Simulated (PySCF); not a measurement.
Isomers of C5H8N2O, one GFN2-xTB conformer each. Single-point energies are computed at PBE0/pcSseg-1 (PySCF, gas phase, no added dispersion term), electronic only.

Problem. Rank them by PBE0/pcSseg-1 energy, lowest first (kcal/mol).
A. `[CH2:1]=[N:2][C:3](=[CH2:4])[NH:5][C:6]([CH3:7])=[O:8]` with C1–N2–C3–C4 -35°, N2–C3–N5–C6 179°, C3–N5–C6–C7 -178°
B. `[CH3:1][O:2][c:3]1[cH:4][n:5][cH:6][n:7]1[CH3:8]` with C1–O2–C3–C4 -1°
C. `[CH3:1][CH2:2][O:3][c:4]1[n:5][cH:6][cH:7][nH:8]1` with C1–C2–O3–C4 -74°, C2–O3–C4–N5 0°
D. `[CH3:1][CH2:2][c:3]1[n:4][n:5][c:6]([CH3:7])[o:8]1` with C1–C2–C3–N4 -104°
E. `[CH3:1][CH:2]([CH3:3])[c:4]1[n:5][n:6][cH:7][o:8]1` with C1–C2–C4–N5 61°
F. `[CH3:1][O:2][c:3]1[cH:4][cH:5][n:6]([CH3:7])[n:8]1` with C1–O2–C3–C4 180°
G. `[CH3:1][O:2][c:3]1[cH:4][nH:5][n:6][c:7]1[CH3:8]` with C1–O2–C3–C4 0°

Solution. C (0.0), D (6.2), B (11.9), E (13.9), A (15.1), F (18.0), G (18.8).

As drawn, the highest has an N–N linkage, which the lowest lacks. Neighbours under 2.5 kcal/mol apart (COc1cncn1C and CC(C)c1nnco1; CC(C)c1nnco1 and C=NC(=C)NC(C)=O; COc1ccn(C)n1 and COc1c[nH]nc1C) can change places with a better method, another conformer or zero-point energy. GFN2-xTB itself gives, in the same order: 0.0, 5.9, 3.2, 11.5, 34.0, 11.3, 18.0. Both levels put the same isomer lowest; measured from each level's own lowest isomer, the values differ by up to 18.9 kcal/mol (C=NC(=C)NC(C)=O: 34.0 against 15.1).

Problem. Which frontier levels, dipoles and rotational constants go with these structures?

Solution. 
| SMILES | HOMO (eV, PBE0/pcSseg-1) | LUMO (eV) | dipole (D) | A, B, C (MHz) |
| --- | --- | --- | --- | --- |
| CCOc1ncc[nH]1 | -6.02 | 1.23 | 2.05 | 5342, 1456, 1239 |
| CCc1nnc(C)o1 | -7.55 | -0.15 | 3.65 | 5132, 1386, 1191 |
| COc1cncn1C | -5.93 | 1.06 | 3.57 | 3425, 1997, 1282 |
| CC(C)c1nnco1 | -7.86 | -0.29 | 3.37 | 4567, 1446, 1435 |
| C=NC(=C)NC(C)=O | -6.55 | -1.41 | 3.34 | 4960, 1202, 984.6 |
| COc1ccn(C)n1 | -6.20 | 0.64 | 2.29 | 4733, 1544, 1181 |
| COc1c[nH]nc1C | -6.18 | 0.80 | 3.15 | 3352, 1901, 1232 |

Timing: 7 timed runs behind this (PBE0/pcSseg-1 NMR shielding; inputs of 16 atoms) took 22 to 76 s of wall time each (median 24 s), on one thread of various Arm Neoverse and Intel Xeon processors (where recorded). Some hosts were shared with other jobs.
